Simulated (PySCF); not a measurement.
Predicted microwave data (PBE0-D3(BJ)/def2-SVP geometry optimisation, gas phase (PySCF 2.14.0)) for one isomer of C4H13NSi:

```
Rotational constants : A = 5010, B = 1621, C = 1373 MHz
Dipole components    : |μa| = 0.15 D, |μb| = 0.83 D, |μc| = 0.09 D
Inertial defect      : -44.55 u·Å²
κ                    : -0.86
```

Question: Which structure is it? (One computed conformer of each.)
A. `[H][Si]([H])([H])NC(C)(C)C` (SiH3(NHtBu))
B. `[H][Si]([H])([H])N(CC)CC` (SiH3(NEt2))
C. SiH2Me(NMeEt) (`CCN(C)[SiH2]C`)
D. `[CH3:1][CH2:2][CH2:3][N:4]([CH3:5])[SiH3:6]` with C1–C2–C3–N4 -59°, C2–C3–N4–C5 -71°
E. SiHMe2(NMe2), `CN(C)[SiH](C)C`

Answer: C. It is [H][Si]([H])(C)N(C)CC, an asymmetric top, point group C1. The candidates at the same level (rigid rotor, commonest isotopes):

| SMILES | A (MHz) | B (MHz) | C (MHz) | μa (D) | μb (D) | μc (D) | Δ (u·Å²) | point group | rotor |
| --- | --- | --- | --- | --- | --- | --- | --- | --- | --- |
| [H][Si]([H])([H])NC(C)(C)C | 4286 | 1686 | 1678 | 1.22 | 0.58 | 0.04 | -116.57 | – | – |
| CCCN(C)[SiH3] | 3947 | 1733 | 1477 | 0.69 | 0.70 | 0.10 | -77.46 | C1 | asymmetric top |
| [H][Si]([H])(C)N(C)CC | 5010 | 1621 | 1373 | 0.15 | 0.83 | 0.09 | -44.55 | C1 | asymmetric top |
| [H][Si]([H])([H])N(CC)CC | 2623 | 2407 | 1442 | 0.62 | 0.89 | 0.08 | -52.13 | C1 | asymmetric top |
| [H][Si](C)(C)N(C)C | 3472 | 2033 | 1642 | 0.08 | 0.18 | 0.68 | -86.36 | C1 | asymmetric top |

`[H][Si]([H])([H])NC(C)(C)C` has C 22 % too high; `CCCN(C)[SiH3]` has A 21 % too low; `[H][Si](C)(C)N(C)C` has A 31 % too low; `[H][Si]([H])([H])N(CC)CC` has B 48 % too high. No structure here is proved a minimum.

Timing: 5 timed runs behind this (PBE0-D3(BJ)/def2-SVP geometry optimisation; inputs of 19 atoms) took 33 s to 3.2 min of wall time each (median 70 s), on one thread of various AMD EPYC and Arm Neoverse processors (where recorded). Some hosts were shared, so the times are rough.
